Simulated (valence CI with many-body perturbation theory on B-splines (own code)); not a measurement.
# Fm⁷⁶⁺: magnetic and hyperfine properties of the levels

Computed by configuration interaction combined with many-body perturbation theory (CI+MBPT): six valence electrons over a frozen Dirac-Fock core [Ar], a basis of 7 s, 7 p, 8 d, 6 f, 4 g, 1 h functions for each j, with the one-electron correlation potential Σ1, the two-electron term Σ2, the three-electron term Σ3, Breit, model QED; selected CI, second order for the rest, scaled by the run's own slope (own B-spline code, finite nucleus).

No measured spectrum was set against this ion. As an estimate, large intervals hold to a few tenths of a per cent, small ones and those within an open d or f shell to about a per cent. Among the levels kept, up to 410 cm⁻¹ of a level comes from second order outside the variational space, and about a tenth of that is noise between levels of different J, which matters for small intervals. Only levels of the ground parity were solved; by the run's estimate the other parity begins above the list, which can be wrong where configurations are misplaced.

A/g_I is the dipole constant over the nuclear g factor μ/I (μ in nuclear magnetons, uniformly magnetised nucleus), B/Q the quadrupole constant per barn. Both hold the static response of the core; the bare values leave it out. Large factors of s and p1/2 electrons are usually good to 5 to 10 %; those of open d and f shells near neutrality can be off by tens of per cent, and small factors of p3/2, d and f electrons come from cancelling terms and can be off by a factor of two or in sign, in half-filled shells by more. B is blank for J = 1/2, where it vanishes, and for nearly pure S terms. Energies count from the lowest level. Levels with J = 0 are left out.

Levels are named by their leading jj configuration (3d3/2^4 stands for four electrons in 3d with j = 3/2), which in mixed levels can hold well under half, so a name can repeat and another be missing. Letters in brackets count levels of one name in rising energy.

| Level | E (cm⁻¹) | g | A/g_I (MHz) | A/g_I bare | B/Q (MHz/b) | B/Q bare |
| --- | --- | --- | --- | --- | --- | --- |
| (3d3/2^4 3d5/2^2) J=4 | 0 | 1.193 | 110000 | 113000 | 195000 | 195000 |
| (3d3/2^4 3d5/2^2) J=2 | 106160 | 1.205 | 109000 | 112000 | -131000 | -131000 |
| (3d3/2^3 3d5/2^3) J=4 [a] | 2269700 | 1.173 | 114000 | 117000 | 190000 | 190000 |
| (3d3/2^3 3d5/2^3) J=3 [a] | 2275100 | 1.283 | 68500 | 72000 | -9230 | -9750 |
| (3d3/2^3 3d5/2^3) J=1 [a] | 2340200 | 1.183 | 125000 | 128000 | -68200 | -67600 |
| (3d3/2^3 3d5/2^3) J=6 | 2340300 | 1.081 | 162000 | 164000 | -228000 | -228000 |
| (3d3/2^3 3d5/2^3) J=5 | 2351100 | 1.115 | 142000 | 144000 | 114000 | 115000 |
| (3d3/2^3 3d5/2^3) J=2 [a] | 2454600 | 0.999 | 195000 | 196000 | -140000 | -140000 |
| (3d3/2^3 3d5/2^3) J=3 [b] | 2469700 | 1.060 | 170000 | 172000 | -7860 | -8780 |
| (3d3/2^3 3d5/2^3) J=4 [b] | 2640500 | 1.040 | 180000 | 182000 | -201000 | -202000 |
| (3d3/2^3 3d5/2^3) J=3 [c] | 2665600 | 1.044 | 178000 | 180000 | -233000 | -232000 |
| (3d3/2^3 3d5/2^3) J=1 [b] | 2667300 | 1.284 | 49200 | 52400 | 144000 | 144000 |
| (3d3/2^3 3d5/2^3) J=2 [b] | 2673400 | 1.104 | 148000 | 150000 | 296000 | 296000 |

Timing: the calculation behind this took 2.2 min on one thread of Intel Xeon at 2.3 GHz. The host was shared with other jobs.
